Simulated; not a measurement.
Isolated molecules relaxed with PBE0-D4/def2-TZVP; ΔE leaves out vibrations. CCSD(T)/CBS is the MP2 limit (def2-TZVPP, def2-QZVPP) plus CCSD(T) − MP2 in def2-TZVPP, frozen cores. Functionals use def2-TZVPP. For Ga, Mg outer-core shells are correlated without core-valence functions, which leaves a few kJ/mol of doubt a bond. Scalar relativity is left out up to krypton. One conformer a species, not always the lowest.

Reaction (redistribution): `[CH3][Mg][O][SiH3]` + `[OH][GaH][F]` → `[CH3][MgH]` + `[OH][Ga]([F])[O][SiH3]`

`[CH3][Mg][O][SiH3]`:

```xyz
10

C    -1.723    1.940   -1.128
Mg   -0.463    0.522   -0.303
O     0.633   -0.712    0.415
Si    1.613   -1.816    1.056
H    -1.512    2.940   -0.736
H    -2.772    1.719   -0.912
H    -1.617    1.987   -2.216
H     1.562   -1.796    2.549
H     1.246   -3.196    0.618
H     3.034   -1.587    0.658
```

`[OH][GaH][F]`:

```xyz
5

O    -1.302   -0.103    0.006
Ga    0.451    0.138   -0.068
F     0.851    1.577   -0.974
H    -1.575   -0.883    0.495
H     1.575   -0.729    0.541
```

`[CH3][MgH]`:

Cartesian coordinates in Å:
```
C 0.040 -0.712 -0.303
Mg -0.067 1.202 0.512
H -0.216 -1.483 0.431
H 1.044 -0.943 -0.673
H -0.647 -0.835 -1.147
H -0.155 2.773 1.181
```

`[OH][Ga]([F])[O][SiH3]`:

```xyz
9

O    -2.388   -1.368    0.946
Ga   -0.814   -1.007    0.245
F     0.152   -2.306   -0.414
O    -0.185    0.625    0.187
Si    1.155    1.403   -0.348
H    -2.604   -2.303    0.910
H     2.374    0.875    0.320
H     1.002    2.843   -0.027
H     1.308    1.238   -1.818
```

Task: Is it downhill or uphill in electronic energy at CCSD(T)/CBS, and by how much? (Best estimate.)

Result: The calculation gave: Uphill: ΔE = +25.9 kcal/mol.

Task: What do these levels give: CAM-B3LYP-D4, PBE-QIDH, r2SCAN0, CCSD/def2-SVP, MP2/def2-TZVPP, MP2/CBS(def2)? (An estimate is asked.)

Result: The calculation gave: CAM-B3LYP-D4 23.9, PBE-QIDH 23.2, r2SCAN0 24.3, CCSD/def2-SVP 23.4, MP2/def2-TZVPP 23.5, MP2/CBS(def2) 27.0 kcal/mol.

Largest T1 diagnostic among the species: 0.015.

Leaving LDA and LC-ωPBE aside and taking each functional with its dispersion term where it has one, the values, not all of them listed here, spread over 3.2 kcal/mol, from B97M-V to r2SCAN-D4. At CCSD(T), def2-SVP lies −2.7 kcal/mol from the extrapolated value and def2-TZVPP −3.6 kcal/mol.

Wall-clock times of runs on species here (5 to 10 atoms): LC-wPBE/def2-TZVPP single point (2 runs), 0.6 to 2.1 s each on 4 threads; CAM-B3LYP-D4/def2-TZVPP single point (4 runs), 0.6 to 3.8 s each on 2 to 4 threads; B3LYP-D4/def2-TZVPP single point (4 runs), 0.7 to 4.7 s each on 2 to 4 threads; PBE0-D4/def2-TZVP relaxation (4 runs), 2.3 to 29 s each on 2 to 4 threads; CCSD(T)/def2-QZVPP single point, 40 s on 4 threads; PBE0-D4/def2-TZVP vibrational analysis (4 runs), 11 s to 2.2 min each on 2 to 4 threads. They ran on Arm Neoverse V1 or Intel Xeon Platinum 8488C (where recorded). Some hosts were shared with other jobs. The program was a development build.
